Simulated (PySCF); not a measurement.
How the electrostatic solvation energy scales with the dielectric constant

System: H4ClFGeN2, singlet, geometry from GFN2-xTB. Level: PySCF with HF/6-31G. Sums are taken with unrounded values, so a last digit can differ.

IEF-PCM at a fixed geometry gives E(solvent) - E(gas) = -14.40 kcal/mol in acetonitrile (ε = 35.688). Other solvents: chloroform (ε = 4.7113), toluene (ε = 2.3741).

Question: Estimate the other solvents by scaling with f(ε) = (ε - 1)/(2ε + 1) (Onsager, for a dipole).

Answer: f = 0.4793 for acetonitrile; each estimate is -14.40 × f(ε)/0.4793.
| solvent | f(ε) | estimate (kcal/mol) | IEF-PCM run (kcal/mol) |
|---|---|---|---|
| chloroform | 0.3561 | -10.70 | -10.46 |
| toluene | 0.2390 | -7.18 | -6.89 |
The scaling leaves out higher multipoles, the cavity's shape and the solute's polarisation. Cavity and dispersion terms are in neither column.
